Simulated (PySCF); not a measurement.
Radial density of No⁵⁷⁺ (nobelium, charge +57)

r2SCANh, [Kr] 4d9, 2D determinant. All numbers are calculated (PySCF 2.14, the spin-free X2C one-electron Hamiltonian (Gaussian nucleus), in an even-tempered Gaussian basis (18 s from 8.3 bohr⁻², ratio 2.5; 14 p from 11 bohr⁻², ratio 2.5; 8 d from 11 bohr⁻², ratio 2.5; 4 f from 52 bohr⁻², ratio 2.7; 3 g from 78 bohr⁻², ratio 2.7)).

| r (bohr) | 4πr²ρ (e/bohr) | 4πr²(ρα − ρβ) |
| --- | --- | --- |
| 0.0118 | 136.4 | 0.0045 |
| 0.0199 | 149.4 | 0.0502 |
| 0.0334 | 206.8 | 0.3805 |
| 0.0562 | 166.8 | 1.5403 |
| 0.0946 | 192.6 | 1.6082 |
| 0.159 | 100.4 | 0.3398 |
| 0.268 | 91.34 | 4.9222 |
| 0.450 | 11.36 | 0.7044 |
| 0.757 | 0.03103 | 0.0024 |

Densities and radii are taken from the X2C orbitals without a picture-change correction, which distorts them close to the nucleus.

Spin-orbit coupling, absent here, splits the open shell strongly.
